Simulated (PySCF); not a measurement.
PBE against CAM-B3LYP for molecules with a metal or metalloid centre: dipole moment.

Values in D, from PySCF. Where two bases are given, the first is that of PBE. CAM-B3LYP is a level with its own limits.

```tsv
system	basis	PBE	CAM-B3LYP	PBE − CAM-B3LYP
digermane singlet	def2-TZVP	0.00	0.00	0.00
Si(F)(SiH3)3 singlet	def2-TZVP	1.09	1.21	-0.12
Ge(I)2 singlet	def2-TZVP	1.22	1.58	-0.36
Al(Me)(OH)2 singlet	def2-TZVP	1.64	1.81	-0.17
Ge(F)3(GeH3) singlet	def2-TZVP	3.88	4.20	-0.32
Ga(OH)(OEt)2 singlet	def2-SVP	2.36	2.60	-0.25
Ga(All)2(Cl) singlet	def2-SVP	1.51	1.59	-0.09
Cl[SiH2]C[SiH2]Cl singlet	def2-TZVP	1.54	1.63	-0.10
Si(H)2(Me)(NEtMe) singlet	def2-SVP	0.77	0.77	0.00
Ge(H)3(Vi) singlet	def2-TZVP	0.59	0.57	0.03
Si(OH)3(OMe) singlet	def2-TZVP	0.31	0.34	-0.03
CB(C)SB(O)O singlet	def2-TZVP	2.11	2.22	-0.11
Pb(OH)(SiH3) singlet	def2-TZVP	1.76	2.12	-0.35
CB(C)[SiH](F)F singlet	def2-TZVP	2.76	2.84	-0.08
B(H)2(iPr) singlet	def2-TZVP	0.75	0.64	0.11
Al(H)(Me)(SeH) singlet	def2-TZVP	0.97	1.14	-0.17
Si(H)2(Me)(nPr) singlet	def2-SVP	0.71	0.61	0.09
Be(Br)(Me) singlet	def2-TZVP	1.03	1.15	-0.12
Al(H)2(Cl)(NH3) singlet	def2-TZVP	5.81	5.94	-0.13
C[SiH2]N[Si](C)(O)O singlet	def2-SVP	1.13	1.05	0.08
CO[Si](C)(OC)[Al]([OH])[OH] singlet	def2-SVP	1.19	1.39	-0.20
Si(Et)(OH)(OEt)(NH2) singlet	def2-SVP	0.24	0.27	-0.03
Be(H)(OH) singlet	def2-TZVP	1.88	1.80	0.08
C[SiH](C)C[Si](C)(O)O singlet	def2-SVP	1.73	1.79	-0.06
```

Task: What do these rows say about the size and sign of the difference from CAM-B3LYP?

Result: The mean difference from CAM-B3LYP is -0.10 D (median -0.09) and the mean absolute one 0.13 D (median 0.10); PBE lies above in 6 and below in 18 of 24 cases. It is closest for digermane singlet (0.00), Si(H)2(Me)(NEtMe) singlet (0.00), Ge(H)3(Vi) singlet (0.03) and furthest off for Ge(I)2 singlet (-0.36), Pb(OH)(SiH3) singlet (-0.35), Ge(F)3(GeH3) singlet (-0.32).
